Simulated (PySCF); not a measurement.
Match the calculated data to a structure.

All candidates are C3H2ClNSe.

* Triplet: lowest triplet excitation (Tamm–Dancoff): 3.61 eV [TDA CAM-B3LYP/def2-SVPD]
* Valence photoelectron: vertical ionisation energy: 9.29 eV [ΔSCF CAM-B3LYP/def2-SVPD]
* NMR, other nuclei: isotropic shieldings of nuclei other than C and H, by class: -116 (1 N), 756 (1 Cl), 701 (1 Se) ppm [GIAO B97-2/pcSseg-2]
* Rotational structure: rotational constants A, B, C: 6.597, 1.044, 0.901 GHz [PBE0-D3(BJ)/def2-SVP]
* 1H NMR: chemical shifts (computed TMS as zero) by class: 8.57 (1 H), 8.57 (1 H) ppm [GIAO B97-2/pcSseg-2]
* XPS: Cl2p3/2 206.6, C1s 291.3, C1s 291.8, C1s 292.2, N1s 405.1, Cl1s 2829.2 eV [ΔSCF SCAN, pcX-2 on the ionised atom, pcseg-1 elsewhere, spin-free X2C, 2p3/2 from a spin–orbit splitting computed afterwards within the 2p shell]
* UV, first state: lowest singlet excitation: 4.96 eV (250 nm, f = 0.130) [TDDFT CAM-B3LYP/def2-SVPD]
* 13C NMR: chemical shifts (computed TMS as zero) by class: 166.6 (1 C), 158.9 (1 C), 132.8 (1 C) ppm [GIAO B97-2/pcSseg-2]

Gas-phase values; electronic properties from PySCF, density fitting. Levels stand in brackets. Isolated species at its PBE0-D3(BJ)/def2-SVP geometry, gas phase. The calculation (core ionisation apart) is non-relativistic and has no spin–orbit coupling, an omission that weighs most on selenium. NMR classes are plain means over equivalent atoms (diastereotopic ones count apart unless rotation or inversion swaps them), as if these changed places fast.

Task: Which candidate is it?
A. `Clc1cc[se]n1`
B. `Clc1c[se]cn1`
C. `Clc1cn[se]c1`

Result: C. It is `Clc1cn[se]c1`. Numbering: `[Cl:1][c:2]1[cH:3][n:4][se:5][cH:6]1`. 3 carbons fall into 3 classes; from least to most shielded: aromatic CH next to a ring nitrogen [C3] (166.6 ppm), aromatic CH carbon [C6] (158.9 ppm), aromatic C–Cl carbon [C2] (132.8 ppm). Hydrogen classes from least to most shielded: 1 H on an aromatic CH next to a ring nitrogen, C3 (8.57 ppm), 1 H on an aromatic CH carbon, C6 (8.57 ppm). The other shieldings belong to: -116 ppm, pyridine-type nitrogen [N4]; 756 ppm, aryl chlorine [Cl1]; 701 ppm, selenium bonded to C and N [Se5]. The core levels belong to: Cl2p3/2 206.6 eV, aryl chlorine [Cl1]; C1s 291.3 eV, aromatic CH carbon [C6]; C1s 291.8 eV, aromatic CH next to a ring nitrogen [C3]; C1s 292.2 eV, aromatic C–Cl carbon [C2]; N1s 405.1 eV, pyridine-type nitrogen [N4]; Cl1s 2829.2 eV, aryl chlorine [Cl1]. No core level of Se was computed. S1 is mainly HOMO→LUMO (weight 0.93); the largest Löwdin shares of the orbital it empties are 0.39 on the selenium bonded to C and N, 0.18 on the aryl chlorine, 0.18 on the aromatic C–Cl carbon and 0.09 on the aromatic CH next to a ring nitrogen, of the orbital it fills 0.24 on the aromatic CH carbon, 0.21 on the pyridine-type nitrogen, 0.20 on the selenium bonded to C and N and 0.13 on the aromatic CH next to a ring nitrogen. The optimised geometry has point group Cs and is an asymmetric top. NMR values of atoms bound to Se lack the spin–orbit term that these neighbours bring.

The others, at the same levels:
- `Clc1c[se]cn1` fails: its computed 13C shifts are 169.5 (1 C), 151.7 (1 C), 128.5 (1 C) ppm and 1H shifts are 9.14 (1 H), 7.28 (1 H) ppm.
- `Clc1cc[se]n1` fails: its computed lowest triplet excitation (Tamm–Dancoff) is 3.81 eV (against 3.61 eV) and rotational constant A is 6.285 GHz (against 6.597 GHz).

Time and hardware: 7 timed runs behind this (inputs of 8 atoms) took 24 to 95 s of wall time each (median 35 s), on one thread (processor not recorded). Among them: PBE0-D3(BJ)/def2-SVP geometry optimisation (2 runs), 24 to 35 s each; B97-2/pcSseg-2 NMR shielding (2 runs), 28 to 40 s each; TDDFT CAM-B3LYP/def2-SVPD (2 runs), 70 to 95 s each. Each time covers all that its run computed.
